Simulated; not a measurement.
Consider the formal exchange of groups at a B–O bond: `BB(C)O` + `F[SiH3]` → `BB(C)[SiH2]F` + H₂O.

Calculated with an electronic-structure code (gas phase, PBE0-D4/def2-TZVP geometries, no zero-point term in ΔE). CBS: MP2 limit from def2 TZ/QZ plus the TZ coupled-cluster correction, frozen cores. This one scheme is used for every species. DFT in def2-TZVPP. B3LYP here is the variant with VWN-RPA as its local correlation; programs differ in this. One conformer a species, not always the lowest.

```tsv
level	ΔE (kcal/mol)	difference from CCSD(T)/CBS
PBE-D4	26.6	-4.4
r2SCAN-D4	29.3	-1.7
PBE0-D4	28.2	-2.8
B3LYP-D4	30.8	-0.2
ωB97X-V	31.6	0.6
ωB97M-V	31.8	0.8
B2PLYP	33.2	2.2
PBE	27.7	-3.3
r2SCAN	29.6	-1.4
PBE0	29.2	-1.8
B3LYP	32.5	1.5
HF/def2-TZVPP	37.7	6.7
MP2/def2-TZVPP	33.3	2.3
SCS-MP2/def2-TZVPP	34.6	3.6
CCSD/def2-TZVPP	32.9	1.9
CCSD(T)/def2-TZVPP	32.3	1.3
HF/def2-QZVPP	37.8	6.8
MP2/def2-QZVPP	32.6	1.6
SCS-MP2/def2-QZVPP	33.9	2.9
HF/CBS(def2)	37.8	6.8
MP2/CBS(def2)	32.0	1.0
CCSD/CBS(def2)	31.6	0.6
CCSD(T)/CBS	31.0	0
```

Largest T1 diagnostic among the species: 0.013.

From PBE to PBE0 (25 % exact exchange), in def2-TZVPP and without D4, ΔE moves by +1.5 kcal/mol. The D4 term adds −1.7 kcal/mol with B3LYP and −1.0 kcal/mol with PBE0; it sums over pairs of atoms, weighted by their polarisabilities, and B3LYP, whose exchange is more repulsive, gets the larger term.

CCSD(T)/CBS has its own doubt, a few kJ/mol and more with outer-core shells, so smaller differences from it don't rank the levels.

Wall times of runs on species here (3 to 12 atoms): PBE0-D4/def2-TZVPP single point (4 runs), 0.2 to 2.7 s each; CCSD(T)/def2-TZVPP single point (4 runs), 0.3 s to 2.3 min each. They ran on 2 to 4 threads of Arm Neoverse V1 (where recorded). Some hosts were shared, so the times are rough. The program was a development build.
